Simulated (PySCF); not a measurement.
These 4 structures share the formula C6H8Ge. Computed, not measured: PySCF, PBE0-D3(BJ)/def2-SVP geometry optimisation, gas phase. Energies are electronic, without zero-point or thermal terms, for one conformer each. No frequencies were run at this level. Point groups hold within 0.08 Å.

Question: Rank from lowest to highest electronic energy at this level (kJ/mol).
A. `[CH2:1]=[CH:2][GeH:3]1[CH:4]=[CH:5][CH:6]=[CH:7]1` with C1–C2–Ge3–C4 -4°
B. `C#[C][GeH]1[CH2]C=C[CH2]1`
C. `[CH2]1[GeH2][CH2]C=C1C#C`
D. `C#[C][Ge@H]([CH3])[C]#CC`

Answer: A (0.0), B (27.5), C (33.0), D (140.2).

As drawn, the lowest has a C=C bond outside aromatic rings, which the highest lacks; the highest has a C≡C bond, which the lowest lacks. Neighbours about 10 kJ/mol apart or less (C#[C][GeH]1[CH2]C=C[CH2]1 and C#CC1=C[CH2][GeH2][CH2]1) can change places with a better method, another conformer or zero-point energy.

```
                   SMILES       E (Eh)  E rel (kJ/mol)  dipole (D)  point group      A, B, C (MHz)
C=[CH][GeH]1[CH]=CC=[CH]1  -2309.41869             0.0        0.52           C1   3379, 1509, 1361
C#[C][GeH]1[CH2]C=C[CH2]1  -2309.40823            27.5        0.38           Cs   3578, 1354, 1282
 C#CC1=C[CH2][GeH2][CH2]1  -2309.40611            33.0        0.56           Cs  5008, 1011, 859.4
 C#[C][Ge@H]([CH3])[C]#CC  -2309.36531           140.2        1.20           C1  2733, 1018, 811.3
```

Question: How do the relative energies change in single points at KT2/pcSseg-1 (no added dispersion term) on the same geometries?

Answer: 
```csv
SMILES,PBE0-D3(BJ)/def2-SVP (kJ/mol),KT2/pcSseg-1 (kJ/mol),shift
C=[CH][GeH]1[CH]=CC=[CH]1,0.0,0.0,0.0
C#[C][GeH]1[CH2]C=C[CH2]1,27.5,32.8,+5.3
C#CC1=C[CH2][GeH2][CH2]1,33.0,43.7,+10.7
C#[C][Ge@H]([CH3])[C]#CC,140.2,158.2,+18.0
```

Each column counts from its own lowest isomer. The order is unchanged; the largest shift is 18.0 kJ/mol.

Wall-clock times with 15 atoms in the input: KT2/pcSseg-1 NMR shielding (4 runs), 31 s to 1.7 min each; PBE0-D3(BJ)/def2-SVP geometry optimisation (4 runs), 84 s to 4.5 min each. They ran on one thread of various Arm Neoverse and Intel Xeon processors. The times give a sense of scale, and aren't a controlled comparison. The hosts were shared with other jobs.
